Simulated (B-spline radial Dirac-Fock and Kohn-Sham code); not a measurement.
Calculated with an atomic code on a B-spline grid, using independent-particle rates on relativistic LDA orbitals of the hole state (multipoles up to L = 3, Coulomb Auger matrix elements, transition energies from Dirac-Fock). Free neutral atoms.

Task: Order these holes by natural width, smallest first.
A. Cm M5 (3d5/2)
B. Dy M4 (3d3/2)
C. Hg M4 (3d3/2)
D. Ir L2 (2p1/2)
E. Os M4 (3d3/2)

Result: B (1.76 eV), E (2.05 eV), C (2.49 eV), A (4.17 eV), D (5.29 eV).
